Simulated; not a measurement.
Relaxations of different proposals for one formula. ZrH3. Multiplicity 2 throughout.

Calculation: CCSD(T)/def2-TZVP with def2 ECPs, unrestricted, no frozen orbitals as run.

|  | start | first stationary point | final structure | point group | ΔE (kcal/mol) |
|---|---|---|---|---|---|
| A | T-shaped | very flat minimum | same bonds, trigonal planar | D3h | 0.0 |
| B | pyramidal, angles summing to 284° | very flat minimum | same bonds, trigonal planar | D3h | 0.0 |
| C | trigonal planar | very flat minimum | same bonds, trigonal planar | D3h | 0.0 |

ΔE is the electronic energy of the final structure above the lowest one found. Bonds are judged by distance (1.2 times the sum of covalent radii, 1.32 for bridging hydrogen, 1.5 where pieces are held stiffly; atoms across a flat four-ring of two O, N, S or halogen bridges, and doubly bridged s-block atoms, are not joined). All three starts reach the same minimum, whose softest vibration is only about 20 to 30 cm⁻¹. These are local relaxations, not a global search.
Frozen orbitals beyond the core potentials: 0. Spin–orbit coupling is left out, which matters for heavy atoms. The multiplicity was held at 2; other spin states were not compared, and one may lie lower.
